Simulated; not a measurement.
Results of a calculation; reference values are marked as such.
All-electron atom: Mt in [Rn] 5f14 6d7.25 7s1.75 (fractional occupations, a model configuration).

Code: a radial shooting solver on a logarithmic mesh with Libxc functionals. Model: Dirac Kohn-Sham, BLYP, spin-unpolarised, spherical densities, point nucleus; open shells fill j = l - 1/2 first.

Energy parts (eV):
total: -1199195.37
kinetic: 1693907.61
electron-nucleus: -3306029.19
Hartree: 431133.28
exchange-correlation: -18207.07

Orbitals (lengths in bohr, moments of r in powers of bohr; r(90%) holds 90 % of the orbital's charge):
[
 {"orbital": "1s1/2", "occ.": "2", "eigenvalue (eV)": "-178948.3", "r(90%)": "0.0195", "<r^2>": "0.0001530", "<1/r>": "178.2"},
 {"orbital": "2s1/2", "occ.": "2", "eigenvalue (eV)": "-35877.77", "r(90%)": "0.0681", "<r^2>": "0.002190", "<1/r>": "47.15"},
 {"orbital": "2p1/2", "occ.": "2", "eigenvalue (eV)": "-34720.66", "r(90%)": "0.0578", "<r^2>": "0.001438", "<1/r>": "46.78"},
 {"orbital": "2p3/2", "occ.": "4", "eigenvalue (eV)": "-25381.23", "r(90%)": "0.0751", "<r^2>": "0.002592", "<1/r>": "27.82"},
 {"orbital": "3s1/2", "occ.": "2", "eigenvalue (eV)": "-9524.986", "r(90%)": "0.166", "<r^2>": "0.01444", "<1/r>": "16.54"},
 {"orbital": "3p1/2", "occ.": "2", "eigenvalue (eV)": "-9011.906", "r(90%)": "0.159", "<r^2>": "0.01274", "<1/r>": "16.35"},
 {"orbital": "3p3/2", "occ.": "4", "eigenvalue (eV)": "-6766.741", "r(90%)": "0.190", "<r^2>": "0.01874", "<1/r>": "11.29"},
 {"orbital": "3d3/2", "occ.": "4", "eigenvalue (eV)": "-6036.133", "r(90%)": "0.169", "<r^2>": "0.01375", "<1/r>": "11.20"},
 {"orbital": "3d5/2", "occ.": "6", "eigenvalue (eV)": "-5641.474", "r(90%)": "0.177", "<r^2>": "0.01528", "<1/r>": "10.41"},
 {"orbital": "4s1/2", "occ.": "2", "eigenvalue (eV)": "-2670.634", "r(90%)": "0.344", "<r^2>": "0.06520", "<1/r>": "7.021"},
 {"orbital": "4p1/2", "occ.": "2", "eigenvalue (eV)": "-2431.266", "r(90%)": "0.343", "<r^2>": "0.06378", "<1/r>": "6.875"},
 {"orbital": "4p3/2", "occ.": "4", "eigenvalue (eV)": "-1798.848", "r(90%)": "0.402", "<r^2>": "0.08826", "<1/r>": "5.157"},
 {"orbital": "4d3/2", "occ.": "4", "eigenvalue (eV)": "-1446.683", "r(90%)": "0.399", "<r^2>": "0.08424", "<1/r>": "4.988"},
 {"orbital": "4d5/2", "occ.": "6", "eigenvalue (eV)": "-1342.203", "r(90%)": "0.415", "<r^2>": "0.09128", "<1/r>": "4.709"},
 {"orbital": "4f5/2", "occ.": "6", "eigenvalue (eV)": "-879.1386", "r(90%)": "0.399", "<r^2>": "0.07908", "<1/r>": "4.491"},
 {"orbital": "4f7/2", "occ.": "8", "eigenvalue (eV)": "-848.7668", "r(90%)": "0.406", "<r^2>": "0.08220", "<1/r>": "4.387"},
 {"orbital": "5s1/2", "occ.": "2", "eigenvalue (eV)": "-667.8780", "r(90%)": "0.673", "<r^2>": "0.2555", "<1/r>": "3.222"},
 {"orbital": "5p1/2", "occ.": "2", "eigenvalue (eV)": "-564.7170", "r(90%)": "0.693", "<r^2>": "0.2679", "<1/r>": "3.095"},
 {"orbital": "5p3/2", "occ.": "4", "eigenvalue (eV)": "-387.8971", "r(90%)": "0.812", "<r^2>": "0.3689", "<1/r>": "2.429"},
 {"orbital": "5d3/2", "occ.": "4", "eigenvalue (eV)": "-243.4498", "r(90%)": "0.882", "<r^2>": "0.4234", "<1/r>": "2.221"},
 {"orbital": "5d5/2", "occ.": "6", "eigenvalue (eV)": "-218.1964", "r(90%)": "0.920", "<r^2>": "0.4605", "<1/r>": "2.105"},
 {"orbital": "5f5/2", "occ.": "6", "eigenvalue (eV)": "-50.7723", "r(90%)": "1.17", "<r^2>": "0.6929", "<1/r>": "1.699"},
 {"orbital": "5f7/2", "occ.": "8", "eigenvalue (eV)": "-45.8657", "r(90%)": "1.20", "<r^2>": "0.7298", "<1/r>": "1.653"},
 {"orbital": "6s1/2", "occ.": "2", "eigenvalue (eV)": "-111.1755", "r(90%)": "1.41", "<r^2>": "1.113", "<1/r>": "1.397"},
 {"orbital": "6p1/2", "occ.": "2", "eigenvalue (eV)": "-76.3691", "r(90%)": "1.54", "<r^2>": "1.310", "<1/r>": "1.272"},
 {"orbital": "6p3/2", "occ.": "4", "eigenvalue (eV)": "-42.8309", "r(90%)": "1.91", "<r^2>": "1.994", "<1/r>": "0.9819"},
 {"orbital": "6d3/2", "occ.": "4", "eigenvalue (eV)": "-6.6653", "r(90%)": "2.96", "<r^2>": "4.339", "<1/r>": "0.6832"},
 {"orbital": "6d5/2", "occ.": "3.25", "eigenvalue (eV)": "-4.5233", "r(90%)": "3.33", "<r^2>": "5.376", "<1/r>": "0.6198"},
 {"orbital": "7s1/2", "occ.": "1.75", "eigenvalue (eV)": "-7.8805", "r(90%)": "4.02", "<r^2>": "8.410", "<1/r>": "0.4710"},
 {"orbital": "7p1/2", "occ.": "0", "eigenvalue (eV)": "-2.3454", "r(90%)": "5.83", "<r^2>": "16.60", "<1/r>": "0.3409"}
]

The highest occupied level is 6d5/2 at -4.523 eV. The density falls to 0.001 e/bohr^3 at r = 4.56 bohr. Summed over all electrons, <r^2> = 82.27 bohr^2, which gives a Langevin (diamagnetic) susceptibility term of -65.2 x 10^-6 cm^3/mol.

Timing: the calculation behind this needed 0.21 s on one thread (processor not recorded).
